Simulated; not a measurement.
Cost and result for the atomization energy of C₂H₆FNOSi (12 atoms, 11 bonds).

```xyz
12

C    -0.8358    0.2511    0.8683
C     0.4351   -0.2272    0.2580
N     0.7385   -1.5191    0.3443
O     1.3109    0.5728   -0.1903
Si    0.7140    1.2375   -1.8703
F    -0.2421    2.4368   -1.2663
H    -0.6217    0.5456    1.9016
H    -1.6057   -0.5203    0.8758
H    -1.1857    1.1319    0.3333
H     0.0636   -2.1952    0.6525
H     1.6082   -1.8381   -0.0495
H    -0.3792    0.1243   -1.8573
```

The species carries charge 0 and has multiplicity 1. The bonds changed during the relaxation, so this is another structure than the one it started from. Geometry: relaxed with PBE0-D4/def2-TZVP. It is one conformer, not always the lowest. Program: an electronic-structure code. All runs use 4 threads of an Arm Neoverse V2 on a shared host. Times are those of one run each, without the atoms' runs, and a repeat can differ threefold. Electronic energies, without spin–orbit coupling; frozen cores. CCSD(T)/CBS adds CCSD(T) − MP2 in def2-TZVPP to the MP2 limit, and its time is that of the two runs behind it. T1 = 0.017. B3LYP takes the VWN-RPA correlation (the form of Gaussian; ORCA's B3LYP/G).

CCSD(T)/CBS is a level of theory with its own doubt, some kJ/mol a heavy atom from the limit and from the frozen cores, so smaller differences don't rank the functionals.

```tsv
level	functions	wall time
PBE-D4/def2-TZVPP (with forces)	281	3 s
PBE0-D4/def2-TZVPP	281	3.6 s
r2SCAN-D4/def2-TZVPP (with forces)	281	5.5 s
B3LYP-D4/def2-TZVPP (with forces)	281	5.5 s
B2PLYP/def2-TZVPP	281	7.5 s
ωB97X-V/def2-TZVPP	281	9 s
ωB97M-V/def2-TZVPP (with forces)	281	14 s
MP2/def2-QZVPP	535	32 s
CCSD(T)/def2-TZVPP	281	5.9 min
CCSD(T)/CBS(def2)	–	6.4 min
```

Question: What atomization energy does each give, and how far from CCSD(T)/CBS? (Estimate.)

Answer: The calculation gave: 
| level | atomization (kcal/mol) | difference from CCSD(T)/CBS | per bond |
| --- | --- | --- | --- |
| PBE-D4/def2-TZVPP (with forces) | 1141.0 | 34.9 | 3.2 |
| PBE0-D4/def2-TZVPP | 1109.6 | 3.5 | 0.3 |
| r2SCAN-D4/def2-TZVPP (with forces) | 1110.6 | 4.5 | 0.4 |
| B3LYP-D4/def2-TZVPP (with forces) | 1110.7 | 4.6 | 0.4 |
| B2PLYP/def2-TZVPP | 1096.1 | -10.0 | -0.9 |
| ωB97X-V/def2-TZVPP | 1110.8 | 4.7 | 0.4 |
| ωB97M-V/def2-TZVPP (with forces) | 1114.1 | 8.0 | 0.7 |
| MP2/def2-QZVPP | 1115.9 | 9.8 | 0.9 |
| CCSD(T)/def2-TZVPP | 1073.3 | -32.8 | -3.0 |
| CCSD(T)/CBS(def2) | 1106.1 | 0.0 | 0.0 |

In def2-TZVPP, CCSD(T) changes the Hartree–Fock value by +300.2 kcal/mol (the triples alone add +19.7 kcal/mol) and MP2 changes it by +323.2 kcal/mol; breaking electron pairs costs correlation energy, which Hartree–Fock lacks. The D4 term adds +10.3 kcal/mol with B3LYP and +5.4 kcal/mol with PBE0; it sums over pairs of atoms, weighted by their polarisabilities, and B3LYP, whose exchange is more repulsive, gets the larger term. From PBE to PBE0 (25 % exact exchange), in def2-TZVPP and without D4, the atomization energy moves by −30.4 kcal/mol: exact exchange takes away binding that semilocal exchange gives to molecules.
